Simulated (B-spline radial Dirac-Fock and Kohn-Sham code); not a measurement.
**Electron momentum distribution of Ac⁷⁺: Compton profiles**

System: actinium as Ac⁷⁺, [Xe] 4f14 5d10 6s2 6p2.

Input of the calculation (task.json; shells as n, l, electrons):

```json
{"items": [{
  "Z": 89,
  "q": 7,
  "cfg": [[1, 0, 2], [2, 0, 2], [2, 1, 6], [3, 0, 2], [3, 1, 6], [3, 2, 10], [4, 0, 2], [4, 1, 6], [4, 2, 10], [4, 3, 14], [5, 0, 2], [5, 1, 6], [5, 2, 10], [6, 0, 2], [6, 1, 2]],
  "A": 227,
  "rrms": 5.6697,
  "do": ["scatter"],
  "s": [0.0, 0.03, 0.04, 0.06, 0.07, 0.09, 0.12, 0.15, 0.2, 0.26, 0.33, 0.42, 0.54, 0.7, 0.9, 1.15, 1.48, 1.9, 2.44, 3.14, 4.04, 5.19, 6.67],
  "pz": [0, 0.1, 0.2, 0.3, 0.4, 0.5, 0.6, 0.8, 1.0, 1.2, 1.4, 1.6, 1.8, 2.0, 2.5, 3.0, 4.0, 5.0, 7.0, 10.0, 15.0, 20.0, 30.0, 40.0, 60.0, 100.0],
  "hv_scatter": [8047.8, 10000, 17479.3, 20000, 50000, 200000, 500000, 1000000]
}]}
```

Command: `python xray_run.py task.json out`

Model: the impulse approximation on configuration-average Dirac-Fock orbitals. Program: a radial finite-basis atomic code. pz is in atomic units of momentum; subshell profiles are per electron, for a selection of subshells; open shells are spread over both j values by their weights.

```
 pz   J total   J 3s1/2   J 4p1/2   J 6s1/2   J 6p3/2
  0     7.877    0.0613    0.0767     0.541     0.395
0.1     7.858    0.0613    0.0767     0.532     0.395
0.2     7.802    0.0613    0.0767     0.508     0.394
0.3     7.712    0.0612    0.0767     0.471     0.392
0.4     7.590    0.0611    0.0767     0.423     0.385
0.5     7.440    0.0610    0.0767     0.369     0.373
0.6     7.269    0.0609    0.0767     0.312     0.355
0.8     6.889    0.0606    0.0766     0.208     0.298
  1     6.504    0.0602    0.0766     0.129     0.224
1.2     6.150    0.0597    0.0764    0.0825     0.152
1.4     5.841    0.0591    0.0762    0.0615    0.0942
1.6     5.568    0.0585    0.0759    0.0556    0.0571
1.8     5.310    0.0578    0.0754    0.0551    0.0380
  2     5.053    0.0570    0.0748    0.0541    0.0307
2.5     4.383    0.0546    0.0726    0.0400    0.0288
  3     3.742    0.0520    0.0691    0.0212    0.0230
  4     2.862    0.0458    0.0585   0.00669   0.00707
  5     2.402    0.0389    0.0450   0.00614   0.00283
  7     1.756    0.0256    0.0203   0.00228   0.00219
 10     1.034    0.0116   0.00611  0.000709  0.000430
 15    0.5097   0.00487   0.00482  0.000275  0.000238
 20    0.2908   0.00462   0.00214  6.96e-05  8.63e-05
 30    0.1162   0.00204  0.000325  4.42e-05  1.75e-05
 40   0.05543  0.000463  0.000291  1.03e-05  1.46e-05
 60   0.01810  0.000147  0.000123  2.02e-06  3.98e-06
100  0.004178  7.86e-05  1.50e-05  1.13e-06    < 1e-6
```

J(0) = 7.877. The 6s1/2 subshell gives the largest part, 14 %.

Mean momentum ⟨p⟩ by subshell (a.u.): 1s1/2 105, 2s1/2 37.2, 2p1/2 48.4, 2p3/2 39.7, 3s1/2 18.5, 3p1/2 22.1, 3p3/2 19.5, 3d3/2 23.4, 3d5/2 22.6, 4s1/2 9.85, 4p1/2 11.1, 4p3/2 10.0, 4d3/2 11.2, 4d5/2 10.9, 4f5/2 11.8, 4f7/2 11.6, 5s1/2 4.77, 5p1/2 5.11, 5p3/2 4.62, 5d3/2 4.68, 5d5/2 4.53, 6s1/2 2.25, 6p1/2 2.33, 6p3/2 2.15.
